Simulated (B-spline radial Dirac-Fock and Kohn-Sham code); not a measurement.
## Cm: non-radiative channels of the 3p1/2 vacancy

System: atomic curium, configuration [Rn] 5f7 6d1 7s2.

The run's input, task.json:

```json
{"items": [{
  "Z": 96,
  "q": 0,
  "cfg": [[1, 0, 2], [2, 0, 2], [2, 1, 6], [3, 0, 2], [3, 1, 6], [3, 2, 10], [4, 0, 2], [4, 1, 6], [4, 2, 10], [4, 3, 14], [5, 0, 2], [5, 1, 6], [5, 2, 10], [5, 3, 7], [6, 0, 2], [6, 1, 6], [6, 2, 1], [7, 0, 2]],
  "A": 247,
  "rrms": 5.8153,
  "do": ["binding", "quiet", "decay"],
  "holes": ["K", "L1", "L2", "L3", "M1", "M2", "M3", "M4", "M5", "N1", "N2", "N3", "N4", "N5", "N6", "N7"]
}]}
```

Launch: `python xray_run.py task.json out`

These are calculated numbers from a radial atomic solver; the model is a relativistic independent-particle model: LDA orbitals of the hole state, radiative multipoles to third order, Auger rates from the Coulomb interaction with a continuum orbital, Dirac-Fock energies. Kinetic energies are configuration averages from the vacuum level; the two-hole energies are estimated from single-hole states.

```csv
transition,kinetic energy (eV),width (meV),share (%)
M2-M4N2,152.9,845,5.5
M2-M3N5,177.5,304,2.0
M2-M5N2,367.3,949,6.2
M2-M4N3,453.2,505,3.3
M2-M3N6,557.8,476,3.1
M2-M3N7,573.3,376,2.5
M2-M4N4,742.7,275,1.8
M2-M4N5,795.6,481,3.1
M2-M4N6,1179.5,2680,17.6
M2-M4N7,1191.9,4250,27.8
M2-M4O1,1297.7,208,1.4
M2-M4O2,1373.6,173,1.1
M2-M4O7,1696.4,179,1.2
M2-N2N5,3521.8,249,1.6
M2-N2N7,3916.7,168,1.1
M2-N6N7,4938.1,176,1.2
```

Coster-Kronig rates are the weakest part of this model and often come out 1.5 to 2.5 times too large. The listed channels hold 81 % of the non-radiative rate. Summed by principal shells, of 15.3 eV in all: MMN 77.3 %, MMO 9.5 %, MNN 9.0 %, MNO 2.6 %, MMP 1.0 %, MNP 0.3 %.
